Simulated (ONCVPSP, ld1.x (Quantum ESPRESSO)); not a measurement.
# Hardness and transferability of assorted potentials

Generated with ld1.x 7.5 (TM, RRKJ, ultrasoft, PAW), atompaw 4.2 or ONCVPSP 4.0.1. The cutoff is in Ry: for ld1.x and atompaw files where the sum of valence levels is converged to 10 mRy in a Bessel basis, for ONCV files where the hardest occupied wave has 1 mHa per electron of residual kinetic energy. The error is the largest all-electron minus pseudo excitation energy over each file’s own test configurations (ionisations up to +4, promotions, holes and added fractions of an electron), all of which were solved. The labels leave out finer settings (local radius, basis sizes, second energies), which also bear on the numbers. Spin-polarised tests are not counted. The rows are a selection from randomly drawn settings: files with unsolved tests, undetermined cutoffs or missed reference levels are left out.

A true bound ghost makes a file unfit for plane-wave use even where its test errors are small: the radial tests pick states by their node count and pass the ghost by.

```tsv
element	potential	cutoff (Ry)	largest error (meV)	bound ghosts
O	ONCV, PBE, scalar-relativistic, rc 0.85/1.85/1.85 (spd), local smoothed, core correction yes, reference 2s2 2p4, qcut 7.9/7.3/4.5, projectors 2/1/2	74	+1978	none
Ne	PAW, PBE, non-relativistic, rc 0.50/1.10 (sp), local smoothed, core correction yes, reference 2s2 2p6	160	-224	none
Sc	ONCV, PBE, non-relativistic, rc 1.85/1.85/2.00 (spd), local smoothed, core correction yes, reference 3s2 3p6 3d1.5 4s1.5, qcut 7.7/8.8/7.9, projectors 3/2/2	44	+115	none
Co	ONCV, LDA (Perdew-Wang 92), scalar-relativistic, rc 1.25/1.10/1.50 (spd), local smoothed, core correction yes, reference 3s2 3p6 3d7, qcut 11.8/12/8.4, projectors 3/1/3	86	+119	none
Co	ONCV, LDA (Perdew-Zunger), scalar-relativistic, rc 1.45/1.05/1.15 (spd), local smoothed, core correction yes, reference 3s2 3p6 3d7 4s2, qcut 8.2/16.7/16.3, projectors 2/2/3	173	-8.2	none
As	ONCV, LDA (Perdew-Wang 92), scalar-relativistic, rc 1.75/1.90/0.90 (spd), local smoothed, core correction no, reference 3d10 4s1.75 4p3.25, qcut 3.2/4.5/19.1, projectors 1/2/1	290	-1.1	s
Cs	ONCV, PBE, scalar-relativistic, rc 2.25/3.20/3.45 (spd), local smoothed, core correction no, reference 5s2 5p6, qcut 5.4/5.1/3, projectors 3/1/2	19	-13	none
```

(1) Fill in the row for Rh: ONCV, PBE, scalar-relativistic, rc 1.65/1.05/1.80 (spd), local smoothed, core correction no, reference 4s2 4p6 4d8, qcut 6.6/9.5/9.2, projectors 2/2/2.

(2) Fill in the row for Np: ONCV, LDA (Perdew-Wang 92), non-relativistic, rc 3.15/2.15/2.65/1.25 (spdf), local smoothed, core correction yes, reference 5f4 6s2 6p6 6d1 7s2, qcut 3.6/4.4/3.6/8.4, projectors 2/1/3/1.

## Answers

(1) cutoff 81 Ry, largest error +5.0 meV, bound ghosts: none.

(2) cutoff 411 Ry, largest error +73 meV, bound ghosts: s, p.

Timing: 9 timed runs behind this took 2.9 to 17 s of wall time each (median 7 s), on one thread (processor not recorded).
